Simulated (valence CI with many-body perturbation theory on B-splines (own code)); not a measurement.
## From CI to CI+MBPT in Md LII

Calculated by valence CI with perturbative core correlation (CI+MBPT): four valence electrons over a frozen Dirac-Fock core [Kr] 4d10, a basis of 8 s, 8 p, 9 d, 9 f, 6 g, 3 h, 2 i functions for each j, with the one-electron correlation potential Σ1, the two-electron term Σ2, the three-electron term Σ3, Breit, model QED; selected CI, second order for the rest (own B-spline code, finite nucleus).

The last digits are not significant, and no measured levels were compared; by estimate large intervals hold to a few tenths of a per cent, small ones and those within an open d or f shell to about a per cent. Core correlation moves these levels by up to 12000 cm⁻¹, and in measured spectra 5 to 20 % of such shifts remained as error; rates that hang on mixing are uncertain with them. Only levels of the ground parity were solved; by the run's estimate the other parity begins above the list, which can be wrong where configurations are misplaced.

Each rung adds one term. CI alone is the Dirac-Coulomb CI over the frozen core; QED comes last and gives the full result, which names the levels. Energies are above (4f5/2^4) J=4 on the same rung, in cm⁻¹.

Levels are named by their leading jj configuration (3d3/2^4 stands for four electrons in 3d with j = 3/2), which in mixed levels can hold well under half, so a name can repeat and another be missing. Letters in brackets count levels of one name in rising energy.

```
                    Level  CI alone    + Σ1    + Σ2    + Σ3  + Breit    Full
            (4f5/2^4) J=2     51619   51643   47958   48852    51105   51088
            (4f5/2^4) J=0    162365  162568  155206  156012   160648  160668
  (4f5/2^3 4f7/2) J=5 [a]    166014  167406  170550  170744   164144  164846
  (4f5/2^3 4f7/2) J=4 [a]    196346  197719  199199  199492   194197  194870
  (4f5/2^3 4f7/2) J=1 [a]    206338  207751  208059  209102   206008  206698
  (4f5/2^3 4f7/2) J=6 [a]    215732  217235  219627  219663   209447  210182
      (4f5/2^3 4f7/2) J=7    226596  228064  229864  229820   217853  218561
  (4f5/2^3 4f7/2) J=3 [a]    222744  224177  224698  225368   220166  220857
      (4f5/2^3 4f7/2) J=8    234019  235471  237175  237410   223354  224049
  (4f5/2^3 4f7/2) J=2 [a]    226398  227832  227110  227846   223683  224372
  (4f5/2^3 4f7/2) J=3 [b]    232966  234414  233015  234106   230313  231006
  (4f5/2^3 4f7/2) J=2 [b]    245755  247254  247062  246633   241994  242710
  (4f5/2^3 4f7/2) J=5 [b]    268977  270510  269369  269732   261789  262507
  (4f5/2^3 4f7/2) J=4 [b]    299025  300597  296691  298854   292217  292940
  (4f5/2^3 4f7/2) J=1 [b]    318561  320144  315340  316467   315243  315962
  (4f5/2^3 4f7/2) J=4 [c]    342513  344293  340722  341483   335210  336023
  (4f5/2^3 4f7/2) J=6 [b]    350567  352326  348890  349809   340709  341476
(4f5/2^2 4f7/2^2) J=6 [a]    363239  365914  370857  371030   357843  359199
  (4f5/2^3 4f7/2) J=5 [c]    371097  372994  368598  369534   361963  362822
```

Q: How does the ionisation energy move along the ladder, and which term matters most?

A: CI alone 2815.4, + Σ1 2819.3, + Σ2 2830.7, + Σ3 2830.8, + Breit 2829.3, + QED 2829.5 eV. The largest step is Σ2, 11.4 eV. NIST lists 2760 ± 140 eV (theoretical).

Cost: the calculation behind this needed 4.2 min on one thread of Arm Neoverse V1. The host was shared with other jobs.
